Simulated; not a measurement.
CH6FNOSi can be A, `CO[SiH](N)F`, or B, `C[Si](N)(O)F`.

Calculated with an electronic-structure code (gas phase, PBE0-D4/def2-TZVP geometries, no zero-point term in ΔE). CCSD(T)/CBS adds triple-zeta CCSD(T) − MP2 to the extrapolated MP2 energy (def2 sets, frozen cores). DFT in def2-TZVPP. B3LYP here is the variant with VWN-RPA as its local correlation; programs differ in this. Each species was taken in one conformer, which may not be the lowest.

Task: Which is lower in electronic energy at CCSD(T)/CBS, and by how much? (An estimate is asked.)

Result: Computed: B, by 109.5 kJ/mol.

Task: Give E(B) − E(A) in kJ/mol with CCSD(T)/def2-SVP, BLYP-D4, r2SCAN-D4, CCSD/def2-TZVPP, PBE0-D4, LDA (SPW92), B3LYP. (Estimate.)

Result: Computed: CCSD(T)/def2-SVP -88.3, BLYP-D4 -100.1, r2SCAN-D4 -110.6, CCSD/def2-TZVPP -105.5, PBE0-D4 -109.2, LDA (SPW92) -109.4, B3LYP -99.8. None reverses the order clearly.

Task: Does the order hold for the free energy at 298.15 K (harmonic terms from PBE0-D4)? (Estimate.)

Result: the program gave: Yes: G(B) − G(A) = -107.0 kJ/mol, for one conformer each.

Largest T1 diagnostic: 0.011.

In def2-TZVPP, CCSD(T) changes the Hartree–Fock value by −14.3 kJ/mol (the triples alone add −1.0 kJ/mol) and MP2 changes it by −20.0 kJ/mol. At CCSD(T), def2-SVP lies +21.3 kJ/mol from the extrapolated value and def2-TZVPP +2.9 kJ/mol.

Wall times of runs on species here (11 atoms): BLYP-D4/def2-TZVPP single point (2 runs), 1 to 1.7 s each; r2SCAN-D4/def2-TZVPP single point (2 runs), 1.9 to 2.6 s each; PBE0-D4/def2-TZVP relaxation (2 runs), 16 to 30 s each; PBE0-D4/def2-TZVP vibrational analysis (2 runs), 73 to 87 s each. They ran on 4 threads of Intel Xeon 6975P-C (where recorded). Some hosts were shared, and the program was a development build.
